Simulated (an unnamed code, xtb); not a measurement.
CH6AlFGe: 4 structures ranked

4 gas-phase structures of CH6AlFGe, found in a search over its isomers (lower ones may exist). Each was relaxed with GFN2-xTB; where two conformers were screened, the lower at r2SCAN-D4/def2-SVP is listed:

A. `[F][AlH][CH2][GeH3]`, a singlet
B. `[CH3][GeH2][AlH][F]`, a singlet
C. `[CH3][Al]([F])[GeH3]`, a singlet
D. a singlet given by its coordinates

D (Å):

```yaml
atoms:
  - { symbol: C, position_ang: [1.2253, -0.1202, -0.8425] }
  - { symbol: Al, position_ang: [-0.2581, 1.1826, -0.7456] }
  - { symbol: F, position_ang: [-0.1628, 2.7118, -1.3800] }
  - { symbol: Ge, position_ang: [-2.6303, 0.8695, 0.3305] }
  - { symbol: H, position_ang: [1.5177, -0.4992, 0.1420] }
  - { symbol: H, position_ang: [2.1216, 0.3144, -1.2954] }
  - { symbol: H, position_ang: [0.9648, -1.0004, -1.4399] }
  - { symbol: H, position_ang: [-1.7978, 0.6945, -1.3162] }
  - { symbol: H, position_ang: [-1.9136, -0.5502, 0.5991] }
  - { symbol: H, position_ang: [-0.9523, 1.5164, 0.7832] }
```

Close contacts (Å): C1–Al2 1.98, Al2–F3 1.66, Al2–Ge4 2.62, C1–H5 1.09, C1–H6 1.09, C1–H7 1.10, Al2–H8 1.71, Al2–H10 1.71, Ge4–H8 1.85, Ge4–H9 1.61, Ge4–H10 1.85.

Task: Make a reasoned guess at their ranking by r2SCAN-D4/def2-SVP single-point energy.

Result: Calculated order at r2SCAN-D4/def2-SVP: C (0.0), B (7.3), D (9.2), A (11.1) kcal/mol.

Energies above the lowest of each column, in kcal/mol; the last columns are at PBE0-D3(BJ)/def2-SVP geometries (a dash: not run or not comparable):

| structure | GFN2-xTB | HF/STO-3G | r2SCAN-D4/def2-SVP | PBE0-D3(BJ)/def2-SVP | CCSD(T)/def2-SVP + ΔMP2/def2-TZVPP |
| --- | --- | --- | --- | --- | --- |
| C | 14.4 | 0.0 | 0.0 | 0.0 | 0.0 |
| B | 8.2 | 8.9 | 7.3 | 6.9 | 5.4 |
| D | 0.0 | 73.4 | 9.2 | 7.3 | 7.6 |
| A | 16.4 | 14.6 | 11.1 | 10.2 | – |

CCSD(T)/def2-SVP + ΔMP2/def2-TZVPP puts C lowest of those it was run on; GFN2-xTB picks D. Flexible structures stand in one conformer each, not always the lowest. D keeps a small imaginary mode. Frequencies (PBE0-D3(BJ)/def2-SVP) were run for B, C, D alone. ΔMP2 is the change of the MP2 energy from the smaller to the larger basis.

Over these structures GFN2-xTB departs from r2SCAN-D4/def2-SVP by 7.0 kcal/mol on average once a common shift is removed. The r2SCAN-D4/def2-SVP energy: about 1.8 s on a shared host. (unnamed code, xtb 6.7.1.)

Hardware for the timed runs behind this: 2 threads of Arm Neoverse V2. The machines were shared with other jobs. The unnamed code was a development build.
